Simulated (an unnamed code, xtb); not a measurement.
One start relaxed at several levels (xtb for GFN2-xTB, else the unnamed code in def2-TZVP with def2 ECPs; the unnamed code runs restricted): WH3F3, start shape: trigonal prismatic.

```xyz
7

W     -0.0218    -0.0461    -0.0485
F      0.3216     2.0299    -0.1693
F     -0.8605     0.5119     1.8027
F      1.7556     0.0373     1.0812
H     -0.4723     0.1870    -1.8353
H     -1.5141    -1.1508    -0.0974
H      0.7915    -1.5691    -0.7334
```
Charge 0, spin multiplicity 1.

The start has about C3v symmetry, which a relaxation tends to keep; saddle points are then followed down their imaginary modes, and whether a run stops on one can hang on numerical noise. Bonds are judged by distance (1.2 times the sum of covalent radii, 1.32 for bridging hydrogen, 1.5 where pieces are held stiffly; atoms across a flat four-ring of two O, N, S or halogen bridges, and doubly bridged s-block atoms, are not joined).

| level | first stationary point | lowering from it (kcal/mol) | final structure | point group | F–W bonds (Å) | W–H bonds (Å) | lowest mode (cm⁻¹) | rough cost (core-s, shared machine) |
|---|---|---|---|---|---|---|---|---|
| GFN2-xTB | first-order saddle, 336i cm⁻¹ | 17.7 | same bonds, distorted octahedral, trans F/H, F/H, F/H | C3v | 1.853 | 1.858 | 210 | - |
| PBE | minimum | 0.0 | same bonds, six-coordinate with largest angles of 127° and 127° | C3v | 1.877 | 1.689 | 166 | 70 |
| PBE0 | minimum | 0.0 | same bonds, six-coordinate with largest angles of 127° and 127° | C3v | 1.859 | 1.673 | 172 | 100 |

Spin–orbit coupling is left out, which matters for heavy atoms.
PBE: Another start of this set ends 4.07 kcal/mol lower at this level (six-coordinate with largest angles of 165° and 163°, trans F/F, F/H; that end against this one: F–W 1.84/1.93 against 1.88 Å; H–W 1.68/1.71/1.74 against 1.69 Å; sorted bond angles differing by up to 58°; Cs).
PBE0: Another start of this set ends 4.25 kcal/mol lower at this level (six-coordinate with largest angles of 165° and 162°, trans F/F, F/H; that end against this one: F–W 1.82/1.91 against 1.86 Å; H–W 1.67/1.70/1.72 against 1.67 Å; sorted bond angles differing by up to 57°; Cs).
